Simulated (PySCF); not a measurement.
# SnMe(SiH3)3 ([CH3][Sn]([SiH3])([SiH3])[SiH3], CH12Si3Sn): shieldings with and without spin–orbit coupling

Cartesian coordinates in Å; atom numbers follow the order of the lines, from 1:
```xyz
17

Sn   -0.016    0.003    0.143
C     0.012   -0.047    2.308
H    -1.013    0.007    2.699
H     0.591    0.804    2.690
H     0.479   -0.982    2.649
Si    2.402    0.006   -0.729
H     3.107   -1.255   -0.336
H     3.167    1.162   -0.165
H     2.423    0.112   -2.221
Si   -1.213    2.119   -0.695
H    -0.515    3.350   -0.210
H    -2.627    2.157   -0.207
H    -1.227    2.139   -2.191
Si   -1.216   -2.076   -0.777
H    -0.498   -3.323   -0.366
H    -1.265   -2.026   -2.271
H    -2.619   -2.151   -0.261
```

Level of theory for the GIAO shieldings: PBE0/pcSseg-1 (x2c-TZVPall-2c with s functions decontracted on Sn, pcSseg-1 with s functions decontracted on Si), gas phase, Gaussian nuclear model, structure from PBE0-D3(BJ)/def2-SVP (PySCF 2.14 with density-fitted X2C routines).

Equivalent atoms are averaged.

Isotropic shieldings, spin-free X2C:
| atoms | σ (ppm) |
| --- | --- |
| Sn1 | 2961 |
| Si6/Si10/Si14 | 458.6 |
| C2 | 194.3 |
| H3/H4/H5 | 30.90 |
| H7/H8/H9/H11/H12/H13/H15/H16/H17 | 27.59 |

(1) What does spin–orbit coupling add to each value?

(2) How much does spin–orbit coupling lower the total energy, and what happens to the HOMO–LUMO gap?

Answers

(1) 
| atoms | place against the nearest atom past Zn | spin change | σ, full (ppm) |
| --- | --- | --- | --- |
| Sn1 | itself | +833 | 3794 |
| Si6/Si10/Si14 | bonded | +22.0 | 480.6 |
| C2 | bonded | +5.5 | 199.7 |
| H3/H4/H5 | 2 bonds away | -0.24 | 30.67 |
| H7/H8/H9/H11/H12/H13/H15/H16/H17 | 2 bonds away | -0.13 | 27.45 |

Spin change: spin–orbit X2C less spin-free X2C; at a heavy nucleus it also holds the spin-dependent field terms, which shield all compounds of the element alike (a few ppm at F already). Among H and C the largest spin change is at C2 (bonded): shielded by 5.5 ppm, so its chemical shift falls against a spin-free estimate.

(2) With screened-nuclear spin–orbit coupling the energy falls by 22.5 eV, nearly all of it in the cores of the heavy atoms; the gap goes from 7.11 to 7.04 eV.

Timing: of two timed runs behind this (inputs of 17 atoms), the shorter took 2 min of wall time and the longer 5.9 min, on one thread of Arm Neoverse V2. The hosts were shared with other jobs, which can slow a run.
